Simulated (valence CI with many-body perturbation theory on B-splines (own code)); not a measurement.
## Level structure of Cf16+

Calculated by relativistic CI+MBPT: four valence electrons over a frozen Dirac-Fock core [Xe] 4f14 5d10, radial functions for each j: 8 s, 8 p, 9 d, 9 f, 6 g, 3 h, 2 i, with the one-electron correlation potential Σ1 (screened to all orders), the two-electron term Σ2, the three-electron term Σ3, Breit, model QED; selected single and double excitations, second order for the rest, scaled by the run's own slope (own B-spline code, finite nucleus).

No measured levels were compared; by estimate terms of the open shell hold to a few per cent of their energy, and close levels can change places; configurations with another count of f electrons can be misplaced by thousands of cm⁻¹. Core correlation moves these levels by up to 22000 cm⁻¹, and in measured spectra 5 to 20 % of such shifts remained as error; rates that hang on mixing are uncertain with them.

Levels 46 to 75 of 75, with energies above the lowest level, (5f5/2 6s^2 6p1/2) J=3. "Leading %" is the weight of the configuration and term that name the level; weights of strongly mixed levels are sums over their largest components and can fall short. In the jj column 3d3/2^4 stands for four electrons in 3d with j = 3/2. Lifetimes count E1, E2, E3, M1 and M2 decay at the calculated energies, and are blank where another channel may lead or the interval is too uncertain; long ones can be off by a factor of two.

| No. | Configuration | Term | J | E (eV) | Leading % | Lifetime | g | Leading jj |
| --- | --- | --- | --- | --- | --- | --- | --- | --- |
| 46 | 5f³6s | ⁵I° | 5 | 30.977 | 22 | 1.16 ns | 1.106 | 5f5/2^2 5f7/2 6s (48 %) |
| 47 | 5f²6s6p | ⁵G° | 4 | 31.029 | 17 | 459 ps | 1.166 | 5f5/2 5f7/2 6s 6p1/2 (43 %) |
| 48 | 5f²6s6p | ⁵D° | 0 | 31.048 | 68 | 12.0 ns |  | 5f5/2^2 6s 6p1/2 (76 %) |
| 49 | 5f²6s6p | ⁵G° | 6 | 31.356 | 26 | 878 ps | 1.156 | 5f5/2 5f7/2 6s 6p1/2 (54 %) |
| 50 | 5f³6s | ⁵F° | 1 | 31.443 | 48 | 1.05 ns | 0.311 | 5f5/2^3 6s (36 %) |
| 51 | 5f²6s6p | ³I° | 5 | 31.625 | 25 | 405 ps | 1.004 | 5f5/2 5f7/2 6s 6p1/2 (73 %) |
| 52 | 5f²6s6p | ³H° | 4 | 31.679 | 25 | 594 ps | 0.999 | 5f5/2 5f7/2 6s 6p1/2 (58 %) |
| 53 | 5f³6s | ⁵F° | 2 | 31.692 | 57 | 1.87 ns | 1.067 | 5f5/2^2 5f7/2 6s (38 %) |
| 54 | 5f³6s | ⁵I° | 7 | 31.715 | 78 | 8.15 ns | 1.153 | 5f5/2 5f7/2^2 6s (49 %) |
| 55 | 5f6s²6p | ¹D | 2 | 31.791 | 56 | 7.51 μs | 1.056 | 5f7/2 6s^2 6p3/2 (86 %) |
| 56 | 5f²6s6p | ³G° | 3 | 31.859 | 10 | 383 ps | 0.994 | 5f5/2 5f7/2 6s 6p1/2 (45 %) |
| 57 | 5f²6s6p | ⁵D° | 1 | 31.895 | 58 | 2.39 ns | 1.397 | 5f5/2 5f7/2 6s 6p1/2 (76 %) |
| 58 | 5f³6s | ⁵G° | 2 | 31.985 | 27 | 1.52 ns | 1.017 | 5f5/2 5f7/2 6s 6p1/2 (34 %) |
| 59 | 5f²6s6p | ³G° | 3 | 32.012 | 32 | 510 ps | 1.003 | 5f5/2 5f7/2 6s 6p1/2 (48 %) |
| 60 | 5f³6s | ³H° | 4 | 32.132 | 19 | 639 ps | 1.028 | 5f5/2^2 5f7/2 6s (40 %) |
| 61 | 5f³6s | ⁵G° | 2 | 32.241 | 48 | 1.60 ns | 0.722 | 5f5/2^3 6s (34 %) |
| 62 | 5f³6s | ⁵F° | 3 | 32.358 | 48 | 1.14 ns | 1.173 | 5f5/2^2 5f7/2 6s (47 %) |
| 63 | 5f³6s | ³I° | 5 | 32.447 | 49 | 1.14 ns | 0.948 | 5f5/2^2 5f7/2 6s (44 %) |
| 64 | 5f²6s6p | ⁵D° | 4 | 32.565 | 27 | 523 ps | 1.240 | 5f5/2 5f7/2 6s 6p1/2 (53 %) |
| 65 | 5f³6s | ³P° | 1 | 32.582 | 19 | 805 ps | 1.226 | 5f5/2^2 5f7/2 6s (48 %) |
| 66 | 5f²6s6p | ³K° | 6 | 32.606 | 27 | 1.93 ns | 0.984 | 5f5/2 5f7/2 6s 6p1/2 (35 %) |
| 67 | 5f²6s6p | ³I° | 7 | 32.614 | 35 | 493 ps | 1.175 | 5f5/2 5f7/2 6s 6p1/2 (49 %) |
| 68 | 5f²6s6p | ⁵D° | 2 | 32.635 | 14 | 740 ps | 1.091 | 5f5/2 5f7/2 6s 6p1/2 (66 %) |
| 69 | 5f³6s | ⁵G° | 3 | 32.727 | 60 | 1.71 ns | 0.977 | 5f5/2^2 5f7/2 6s (49 %) |
| 70 | 5f³6s | ⁵F° | 4 | 32.740 | 21 | 762 ps | 1.123 | 5f5/2 5f7/2 6s 6p1/2 (40 %) |
| 71 | 5f³6s | ⁵I° | 8 | 32.853 | 74 | 40.1 ms | 1.214 | 5f5/2 5f7/2^2 6s (48 %) |
| 72 | 5f²6s6p | ⁵P° | 1 | 33.014 | 28 | 503 ps | 1.796 | 5f5/2^2 6s 6p1/2 (52 %) |
| 73 | 5f³6s | ⁵F° | 5 | 33.016 | 27 | 984 ps | 1.189 | 5f5/2^2 5f7/2 6s (48 %) |
| 74 | 5f²6s6p | ³D° | 3 | 33.334 | 15 | 586 ps | 1.212 | 5f5/2 5f7/2 6s 6p1/2 (49 %) |
| 75 | 5f³6s | ⁵G° | 4 | 33.387 | 43 | 1.16 ns | 1.125 | 5f5/2^2 5f7/2 6s (50 %) |

Where two levels of one J and parity lie close, their mixing, g and order are uncertain.

Time and hardware: the calculation behind this took 7.5 min on one thread of Intel Xeon at 2.3 GHz. The host was shared with other jobs, which can slow a run.
